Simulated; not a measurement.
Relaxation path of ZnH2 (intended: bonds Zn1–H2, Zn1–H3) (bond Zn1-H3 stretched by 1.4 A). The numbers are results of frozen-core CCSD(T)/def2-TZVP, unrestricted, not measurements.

```xyz
3

Zn     0.0766    -0.4597     0.0248
H      0.3230    -1.9377     0.1045
H     -0.3997     2.3973    -0.1293
```
Charge 0, spin multiplicity 3.

Energy above the end point at the optimiser's evaluations (trial steps that it rejected included):

(evaluation, kcal/mol): (1, 8.92); (2, 4.52); (3, 2.33); (4, 1.19); (5, 0.58); (6, 0.27); (7, 0.13); (8, 0.06); (9, 0.14); (10, 0.05); (11, 0.02); (12, 0.01); (13, 0.01); (14, 0.01); (15, 0.00); (16, 0.00); (17, 0.08); (18, 0.00); (19, 0.00); (20, 0.00); (21, 0.00)

Distances along the way (Å):

| evaluation | Zn1–H3 |
|---|---|
| 1 | 2.90 |
| 5 | 4.03 |
| 9 | 5.16 |
| 13 | 5.53 |
| 17 | 6.02 |
| 21 | 5.92 |

Outcome: it ends as separated HZn + H (closest contact Zn1···H3 5.9 Å); no bound minimum reached, the pieces drift apart (C∞v). Frozen core orbitals: 5, fewer than the noble-gas cores hold. The multiplicity was held at 3; other spin states were not compared, and one may lie lower. Which piece holds the spin is not read from the run. Distances between the pieces and their soft modes are only loosely converged. Another start of this set ends 4.51 kcal/mol lower at this level (the intended structure, bonds Zn1–H2, Zn1–H3; C2v). <S²> of the reference = 2.01.
